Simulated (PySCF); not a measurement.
Al(F)(I)(NMe2) (C2H6AlFIN), SMILES [I][Al]([N](C)C)[F].

Geometry optimised at PBE0-D3(BJ)/def2-SVP. The def2 effective core potentials stand for the cores of I; spin–orbit coupling is left out. Other conformers were not sampled.

Two levels are set side by side: PBE/def2-TZVP (PySCF) and M06-2X/def2-TZVP (PySCF). Same geometry, gas phase. Differences are taken from unrounded values.

| quantity | PBE |
|---|---|
| orbital gap (eV) | 3.83 |
| highest occupied level (eV) | -5.52 |
| lowest empty level (eV) | -1.70 |
| dipole moment (D) | 2.11 |
| mean polarisability (bohr³) | 92.6 |

### Question
These are the PBE values. What does M06-2X give? (Estimate from the structure and the level; the computed values follow.)

### Answer

```tsv
quantity	M06-2X	PBE minus M06-2X
orbital gap (eV)	7.84	-4.02
highest occupied level (eV)	-8.10	2.58
lowest empty level (eV)	-0.26	-1.44
dipole moment (D)	2.20	-0.08
mean polarisability (bohr³)	85.3	7.3
```

Without exact exchange PBE keeps part of each electron's self-repulsion, which lifts occupied levels and narrows the gap. Loosely held outer electrons make PBE densities more polarisable. Differences between two approximate levels are no errors against the true value.

Rough cost on one machine, each run with all the roots and properties that it gave: M06-2X against PBE about 3 times.
